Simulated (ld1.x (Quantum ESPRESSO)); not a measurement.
# Pseudopotential generation for copper (Cu): ultrasoft, PBE, scalar-relativistic.

ld1.x (Quantum ESPRESSO) 7.5 input, shortened:

```
&input
   title='Cu', zed=29., rel=1, dft='PBE', iswitch=3,
   config='[Ar] 3d9 4s2 4p0 4f-2'
 /
 &inputp
   pseudotype=3, tm=.true., lloc=-1, rcloc=1.30,
   nlcc=.true., new_core_ps=.true., rcore=1.35
 /
8
4S  1  0   2.00   0.00  2.15  2.70  0.0
4S  1  0   0.00   0.45  2.15  2.70  0.0
4P  2  1   0.00   0.00  2.50  3.50  0.0
4P  2  1   0.00   1.60  2.50  3.50  0.0
3D  3  2   9.00   0.00  1.15  1.30  0.0
3D  3  2   0.00   2.25  1.15  1.30  0.0
4F  4  3  -2.00   0.05  2.80  3.80  0.0
4F  4  3  -2.00   1.25  2.80  3.80  0.0
 &test
   configts(1)='3d9 4s2 4p0'
 /
```

All-electron outer shells of the reference configuration (PBE, scalar-relativistic, ld1.x):

```
shell  level (eV)  outermost node (bohr)  outermost maximum (bohr)
   3s     -120.00                   0.29                      0.61
   3p      -77.31                   0.26                      0.62
   3d       -9.52                      –                      0.60
   4s       -5.81                   0.88                      2.16
   4p       -1.17                   0.96                      3.14
```

What the tests gave:

```
Ghost test                                : ghost state, extra bound levels that the all-electron valence spectrum of the same l lacks: s at -56.8 eV (p, f not tested) (other channels not judged); a true bound ghost makes a file unfit for plane-wave use (spherical-Bessel basis up to 400 Ry, 20 bohr box)
Configuration tests                       : test run stopped at test 2 of 7 (negative rho), 1 before it not solved; not counted: 3d10 4s1 4p0 (solver errors, printed error -1342 eV)
Lowest eigenvalue of the overlap operator : -37.19 (f channel); it is negative, so in a basis up to 400 Ry S is not positive definite and the file is unfit for use
```

A Bessel basis up to 400 Ry misses an occupied level by 0.50 Ry, so cutoffs were not judged. Note: ghost state, extra bound levels that the all-electron valence spectrum of the same l lacks: s at -56.8 eV (p, f not tested) (other channels not judged). Its overlap operator is not positive definite in a basis up to 400 Ry (lowest eigenvalue p -0.03, f -37.19), so the file is unfit for use: the generalised eigenproblem breaks down once the basis is large enough, and its test numbers describe a broken file.

Generation and tests took about 1.6 s on one core of a shared server CPU.
